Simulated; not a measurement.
Two isomers of C3H7ClSi: A = `[SiH3][C@H]1C[C@@H]1Cl`, B = `C[C@H]1C[Si@H]1Cl`.

Isolated molecules relaxed with PBE0-D4/def2-TZVP; ΔE leaves out vibrations. CBS: MP2 limit from def2 TZ/QZ plus the TZ coupled-cluster correction, frozen cores. Functionals use def2-TZVPP. B3LYP here is the variant with VWN-RPA as its local correlation; programs differ in this.

A:

```xyz
12

Si    1.460   -0.109    0.909
C    -0.321    0.152    0.444
C    -0.700    0.810   -0.867
C    -0.925   -0.642   -0.673
Cl   -2.564   -1.241   -0.505
H     1.601   -1.231    1.873
H     2.219   -0.433   -0.330
H     2.033    1.121    1.516
H    -1.006    0.358    1.260
H    -1.573    1.450   -0.862
H     0.085    1.113   -1.551
H    -0.310   -1.349   -1.215
```

B:

```xyz
12

C    -0.4882    0.9409    1.1287
C     0.5128    0.1578    0.3189
C     0.1307   -1.3021   -0.0909
Si    0.3623   -0.1416   -1.4871
Cl   -1.2901    0.5462   -2.4779
H    -0.2101    1.9956    1.1868
H    -0.5594    0.5519    2.1498
H    -1.4864    0.8904    0.6862
H     1.5337    0.2391    0.6892
H     0.8554   -2.0818    0.1225
H    -0.8846   -1.5920    0.1672
H     1.5238   -0.2043   -2.3934
```

Question: Which is lower in electronic energy at CCSD(T)/CBS, and by how much? (Estimate.)

Answer: The calculation gave: B, by 139.4 kJ/mol.

Question: Give E(B) − E(A) in kJ/mol with B3LYP, B2PLYP, PBE-D4, MP2/def2-TZVPP, ωB97M-V, HF/def2-TZVPP, CCSD/def2-TZVPP. (Estimate.)

Answer: the program gave: B3LYP -135.3, B2PLYP -136.9, PBE-D4 -138.0, MP2/def2-TZVPP -138.2, ωB97M-V -138.5, HF/def2-TZVPP -124.6, CCSD/def2-TZVPP -133.8. None reverses the order clearly.

Largest T1 diagnostic: 0.010.

In def2-TZVPP, CCSD(T) changes the Hartree–Fock value by −10.0 kJ/mol (the triples alone add −0.9 kJ/mol) and MP2 changes it by −13.6 kJ/mol.

Wall times of runs on species here (12 atoms): PBE-D4/def2-TZVPP single point (2 runs), 2.1 to 2.3 s each; PBE0-D4/def2-TZVPP single point (2 runs), 2.6 to 2.8 s each; wB97M-V/def2-TZVPP single point (2 runs), 8 to 9 s each; PBE0-D4/def2-TZVP relaxation (2 runs), 16 to 27 s each; CCSD(T)/def2-TZVPP single point (2 runs), 1.7 to 2 min each. They ran on 4 threads of Intel Xeon Platinum 8488C. The hosts were shared with other jobs. The program was a development build.
